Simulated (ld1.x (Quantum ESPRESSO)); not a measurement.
Pseudopotential generation for Ce (Z = 58): ultrasoft, PBEsol, scalar-relativistic.

ld1.x (Quantum ESPRESSO) 7.5 was run on this input:

```
&input
   title='Ce', zed=58., rel=1, dft='PBESOL', iswitch=3,
   config='[Xe] 4f1 5d1 6s2 6p0',
   nld=4, rlderiv=5.05, eminld=-2.0, emaxld=5.0, deld=0.02
 /
 &inputp
   pseudotype=3, tm=.true., lloc=-1, rcloc=3.00,
   nlcc=.false.,
   which_augfun='PSQ', rmatch_augfun=1.60,
   file_pseudopw='Ce.UPF', file_wfcaegen='ae.wfc', file_wfcncgen='nc.wfc', file_beta='beta', file_chi='chi', file_wfcusgen='us.wfc'
 /
8
6S  1  0   2.00   0.00  3.15  3.85  0.0
6S  1  0   0.00   2.75  3.15  3.85  0.0
6P  2  1   0.00   0.00  3.50  4.65  0.0
6P  2  1   0.00   1.90  3.50  4.65  0.0
5D  3  2   1.00   0.00  2.05  2.35  0.0
5D  3  2   0.00   0.50  2.05  2.35  0.0
4F  4  3   1.00   0.00  1.50  1.80  0.0
4F  4  3   0.00   3.35  1.50  1.80  0.0
 &test
   configts(1)='4f1 5d1 6s2 6p0'
 /
```

Command:

```bash
ld1.x < Ce.in > Ce.out
```

Output (shortened: banner, matrices, multipoles, cross overlaps and the repeated all-electron block are left out):

```
[... start of the log left out ...]
       Zero norm: self consistency problem; state:  3 (l=  0, j=0.0)

     ------------------- End of pseudopotential generation -------------------

     Computing logarithmic derivative in   5.05727
       Zero norm: self consistency problem; state:  3 (l=  0, j=0.0)
       Zero norm: self consistency problem; state:  3 (l=  0, j=0.0)

       Warning: n=4, l=3 expected 0 nodes, found 1
       Setting wfc to zero for this iteration
       (This warning will only be printed once per wavefunction)

       Zero norm: self consistency problem; state:  1 (l=  3, j=0.0)

       Warning: n=3, l=2 expected 0 nodes, found 1
       Setting wfc to zero for this iteration
       (This warning will only be printed once per wavefunction)

       Zero norm: self consistency problem; state:  2 (l=  2, j=0.0)
       Zero norm: self consistency problem; state:  3 (l=  0, j=0.0)
       Zero norm: self consistency problem; state:  1 (l=  3, j=0.0)
       Zero norm: self consistency problem; state:  2 (l=  2, j=0.0)
       Zero norm: self consistency problem; state:  3 (l=  0, j=0.0)
       Zero norm: self consistency problem; state:  1 (l=  3, j=0.0)
       Zero norm: self consistency problem; state:  2 (l=  2, j=0.0)
       Zero norm: self consistency problem; state:  3 (l=  0, j=0.0)
       Zero norm: self consistency problem; state:  1 (l=  3, j=0.0)
       Zero norm: self consistency problem; state:  2 (l=  2, j=0.0)
       Zero norm: self consistency problem; state:  3 (l=  0, j=0.0)

 %%%%%%%%%%%%%%%%%%%%%%%%%%%%%%%%%%%%%%%%%%%%%%%%%%%%%%%%%%%%%%%%%%%%%%%%%%%%%%
     Error in routine run_pseudo (1):
     Errors in PS-KS equation
 %%%%%%%%%%%%%%%%%%%%%%%%%%%%%%%%%%%%%%%%%%%%%%%%%%%%%%%%%%%%%%%%%%%%%%%%%%%%%%

     stopping ...
```

The run stopped because the pseudo-atom solver did not find the valence states with the expected number of nodes, which is the usual sign of a ghost state.

The run took about 1.1 s on one core of a shared server CPU.
